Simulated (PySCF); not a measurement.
Al2H6O6, neutral, multiplicity 1.

```xyz
14

Al    -0.0284    -1.4068     0.0000
Al    -0.0153     1.4318     0.0000
O     -0.1531     0.0044    -1.1917
H      0.0919     0.0009    -2.1221
O      1.5549    -2.0560     0.0000
H      1.7154    -3.0033     0.0000
O     -1.3227    -2.5216     0.0000
H     -2.2603    -2.3180     0.0000
O     -0.1531     0.0044     1.1917
H      0.0919     0.0009     2.1221
O      1.5154     2.1864     0.0000
H      2.3505     1.7126     0.0000
O     -1.3359     2.5090     0.0000
H     -2.2642     2.2692     0.0000
```
Charge 0, spin multiplicity 1.

Geometry: B3LYP-D3(BJ)/def2-SVP. The geometry has at least one imaginary mode, so it is a saddle point at that level. The isomer is the one that the SMILES or the coordinates give; other isomers of the formula were not compared. One conformer was computed; it need not be the lowest.

Computed with KT2/pcSseg-1 (PySCF). Non-relativistic, no solvent.

Q: Give the absolute GIAO shielding of each atom: isotropic value and principal components (ppm). (The exact figures need the calculation; the answer reports its results.)

A: 
```
atom  σ(iso)    σ11    σ22    σ33   span
----  ------  -----  -----  -----  -----
Al1    500.7  449.6  482.6  569.8  120.2
Al2    502.0  445.4  473.8  586.9  141.4
O3     292.4  261.3  294.2  321.6   60.4
H4      29.6   21.4   23.2   44.3   23.0
O5     325.7  300.3  320.5  356.2   55.9
H6      30.5   22.1   24.3   45.2   23.0
O7     318.6  294.8  308.0  353.1   58.3
H8      30.3   22.0   24.6   44.4   22.4
O9     292.4  261.3  294.2  321.6   60.4
H10     29.6   21.4   23.2   44.3   23.0
O11    327.1  304.0  325.3  352.1   48.2
H12     30.7   22.2   26.1   43.7   21.5
O13    326.7  306.0  323.6  350.6   44.6
H14     30.6   22.2   25.2   44.4   22.1
```
